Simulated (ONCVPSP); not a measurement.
Logarithmic derivatives: Sn, ONCV

ONCVPSP 4.0.1 input, shortened (lines: element, Z, core and valence counts, functional; n l f; lmax; l rc ep ncon nbas qcut; lloc lpopt rc5 dvloc0; l nproj debl; icmod fcfact rcfact), BLYP, scalar-relativistic:

```
  Sn 50.00    8    3  -106131      upf
    1    0    2.00
    2    0    2.00
    2    1    6.00
    3    0    2.00
    3    1    6.00
    3    2   10.00
    4    0    2.00
    4    1    6.00
    4    2   10.00
    5    0    2.00
    5    1    1.50
    2
    0    2.10    0.00    4    8    3.50
    1    2.35    0.00    4    7    2.80
    2    1.00    0.00    4    7    9.90
    4    4    0.85    4.00
    0    1    2.40
    1    1    3.00
    2    2    0.30
    3    6.00    1.75
```

In the d channel the program set the typed energies aside and used -1.080, 0.250 Ha.

The phase is arctan(r·R′/R) of the radial function R(r), unwrapped; energies in Ha, scanned from -3 to 5 Ha. A pole is an energy at which the radial function vanishes at the test radius. The pseudo phase is shifted by a multiple of π to meet the all-electron one at the reference energy, and phase errors are pseudo minus all-electron; the curves can meet again beyond the range given. Levels narrower than the energy grid can be missing from the lists of poles. n/a: not evaluated, since a narrow level or a reset projector energy made the automatic matching unsafe.

```
channel  radius (bohr)  reference energy (Ha)  poles, all-electron  poles, pseudo  unbroken range about the reference energy with phases within 0.05 rad  phase error 1 Ha above the reference energy (rad)
      s           2.13                  -0.51                 1.17     0.91, 3.30                                                              below 1.0                                             -0.018
      p           2.39                  -0.25                 1.22     1.12, 4.80                                                                    n/a                                                n/a
      d           1.01                  -1.08                 4.24           4.24                                                        the whole range                                             +0.000
```

Note: ghosts flagged at negative energy: s at -232.0 eV, p at -79.3 eV; no localised positive-energy state flagged. A true bound ghost makes a file unfit for plane-wave use.

Phases in the s channel:

| E (Ha) | all-electron | pseudo |
| --- | --- | --- |
| -2.98 | 1.266 | 1.259 |
| -2.76 | 1.241 | 1.234 |
| -2.54 | 1.211 | 1.203 |
| -2.32 | 1.172 | 1.163 |
| -2.10 | 1.121 | 1.111 |
| -1.88 | 1.051 | 1.040 |
| -1.66 | 0.949 | 0.935 |
| -1.44 | 0.789 | 0.773 |
| -1.22 | 0.523 | 0.505 |
| -1.00 | 0.088 | 0.074 |
| -0.78 | -0.442 | -0.447 |
| -0.56 | -0.849 | -0.850 |
| -0.34 | -1.096 | -1.097 |
| -0.12 | -1.246 | -1.250 |
| 0.10 | -1.344 | -1.352 |
| 0.32 | -1.414 | -1.427 |
| 0.54 | -1.466 | -1.486 |
| 0.76 | -1.508 | -1.538 |
| 0.98 | -1.543 | -1.588 |
| 1.20 | -1.574 | -1.644 |
| 1.42 | -1.603 | -1.720 |
| 1.64 | -1.631 | -1.863 |
| 1.86 | -1.658 | -2.347 |
| 2.08 | -1.688 | -3.948 |
| 2.30 | -1.720 | -4.416 |
| 2.52 | -1.758 | -4.551 |
| 2.74 | -1.804 | -4.619 |
| 2.96 | -1.866 | -4.663 |
| 3.18 | -1.952 | -4.696 |
| 3.40 | -2.088 | -4.724 |
| 3.62 | -2.325 | -4.749 |
| 3.84 | -2.766 | -4.774 |
| 4.06 | -3.406 | -4.799 |
| 4.28 | -3.898 | -4.827 |
| 4.50 | -4.163 | -4.858 |
| 4.72 | -4.311 | -4.896 |
| 4.94 | -4.403 | -4.945 |

The ONCVPSP run behind this took 3.8 s on one thread (processor not recorded).
